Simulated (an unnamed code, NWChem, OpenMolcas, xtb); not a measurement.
Redistribution: C2HBrF2 + C2H3Cl2F → C3H4F2 + CBrCl2F

Species: C2HBrF2 `F/C=C(\F)Br`, singlet; C2H3Cl2F (1,1-dichloro-1-fluoroethane) `CC(F)(Cl)Cl`, singlet; C3H4F2 `C/C(F)=C/F`, singlet; CBrCl2F (bromodichlorofluoromethane) `FC(Cl)(Cl)Br`, singlet. The partners trade Br for CH3; both sit on C, so the bond types are kept.

Shapes, held fixed at every level: PBE0-D4/def2-TZVP. Programs: unnamed code, NWChem 7.3.0, OpenMolcas 26.06, xtb 6.7.1. A level may come from different programs for different species; with the same settings they agree closely. Electronic energies: no zero-point or thermal term.

| level | kind | ΔE (kJ/mol) | less CCSD(T)/def2-TZVPP |
| --- | --- | --- | --- |
| GFN2-xTB | semi-empirical | +26.6 | +5.1 |
| HF/def2-SVP | Hartree–Fock | +26.6 | +5.1 |
| PBE-D4/def2-TZVPP | GGA | +15.1 | -6.4 |
| r2SCAN-D4/def2-TZVPP | meta-GGA | +18.7 | -2.8 |
| PBE0/def2-SVP | global hybrid | +20.7 | -0.8 |
| wB97M-V/def2-TZVPP | range-separated hybrid | +18.0 | -3.5 |
| wB97X-V/def2-TZVPP | range-separated hybrid | +19.5 | -2.0 |
| CCSD(T)/def2-TZVPP | coupled cluster or CI | +21.5 | 0.0 |

The highest level, CCSD(T)/def2-TZVPP, gives ΔE = +21.5 kJ/mol; the levels span +15.1 to +26.6. The column of differences is taken from that level and isn't an error. No measured value is set beside it here. Relativity is left out for Br. Outer-core shells of Br are correlated, in sets that cover them unevenly.

Timing: CCSD(T)/def2-TZVPP single point in the unnamed code (4 runs, 5 to 9 atoms), 24 s to 4.1 min each on 2 to 4 threads. Each time covers all that its run computed. Some hosts were shared with other jobs. The unnamed code was a development build.
